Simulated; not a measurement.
Consider the redistribution: `[SiH3][SiH]1BO1` + `OBCCO` → `OC[SiH]1BO1` + `OBC[SiH3]`.

Gas-phase electronic energies from the program, PBE0-D4/def2-TZVP geometries. CBS: MP2 limit from def2 TZ/QZ plus the TZ coupled-cluster correction, frozen cores. DFT in def2-TZVPP. B3LYP here is the variant with VWN-RPA as its local correlation; programs differ in this. One conformer a species, not always the lowest.

```csv
level,ΔE (kJ/mol),difference from CCSD(T)/CBS
r2SCAN-D4,-26.2,-0.6
B3LYP-D4,-26.5,-0.9
B2PLYP,-26.7,-1.1
r2SCAN,-25.9,-0.3
B3LYP,-23.7,1.9
MP2/def2-TZVPP,-32.1,-6.5
HF/def2-QZVPP,-22.9,2.7
MP2/def2-QZVPP,-32.9,-7.3
SCS-MP2/def2-QZVPP,-30.5,-4.9
HF/CBS(def2),-23.0,2.6
CCSD(T)/CBS,-25.6,0
```

Largest T1 diagnostic among the species: 0.017.

CCSD(T)/CBS has its own doubt, a few kJ/mol and more with outer-core shells, so smaller differences from it don't rank the levels.

Wall times of runs on species here: PBE0-D4/def2-TZVP vibrational analysis (2 runs), 1.8 to 3.4 min each. They ran on 2 threads of Arm Neoverse V2 or Intel Xeon Platinum 8259CL. Shared hosts; development build.
